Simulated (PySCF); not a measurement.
# Electronic absorption of C7H10S

Compound: C7H10S.
Atom-mapped SMILES: `[CH2:1]=[CH:2][C@@H:3]1[CH2:4][CH2:5][C:6](=[S:7])[CH2:8]1` (hydrogens: H9, H10 on C1; H11 on C2; H12 on C3; H13, H14 on C4; H15, H16 on C5; H17, H18 on C8)

Computed with TDDFT PBE0/def2-SVPD, vertical, gas phase, core orbitals frozen in the response (PySCF 2.14.0, density-fitted response routines). Geometry: PBE0-D3(BJ)/def2-SVP, one conformer, isolated molecule.

Q: List the vertical singlet excitations with oscillator strengths and describe the spectrum.

A: 

| state | E (eV) | E (kJ/mol) | λ (nm) | f | \|μ\| (D) | main configurations (H = HOMO, L = LUMO) |
| --- | --- | --- | --- | --- | --- | --- |
| S1 | 2.51 | 242 | 494.8 | 0.0000 | 0.07 | H→L (100%) |
| S2 | 4.84 | 467 | 256.1 | 0.0035 | 0.44 | H-1→L (98%) |
| S3 | 5.48 | 529 | 226.3 | 0.074 | 1.88 | H-2→L (51%), H→L+1 (46%) |
| S4 | 5.60 | 540 | 221.4 | 0.256 | 3.47 | H→L+1 (52%), H-2→L (42%) |
| S5 | 5.79 | 559 | 214.1 | 0.027 | 1.10 | H→L+2 (91%) |
| S6 | 6.39 | 616 | 194.1 | 0.0002 | 0.10 | H→L+3 (95%) |

The lowest singlet comes at 495 nm (242 kJ/mol) in the visible; it is dark (f under 0.0005); its leading configuration is HOMO→LUMO (100%). The most intense listed level is S4 at 5.60 eV (221 nm, f = 0.256), 3.09 eV above S1. S1 has the pattern of n→π* at C=S. The oscillator strengths of these states sum to 0.360; summed over the whole spectrum of an exact calculation they would give the number of electrons, 68 (Thomas–Reiche–Kuhn). Weighted by f, the mean energy of these states is 5.58 eV. The listed states span 3.88 eV, and the widest gap between neighbours is 2.34 eV (S1 to S2). S1 lies in the visible range (380 to 750 nm), at 495 nm, dark in the vertical dipole picture (f under 0.0005); light of that wavelength is blue-green, and its complementary colour is red. Singlets were solved by full linear response.

Run time: the TDDFT PBE0/def2-SVPD run behind this (18 atoms in its input) took 56 s of wall time on one thread (processor not recorded).
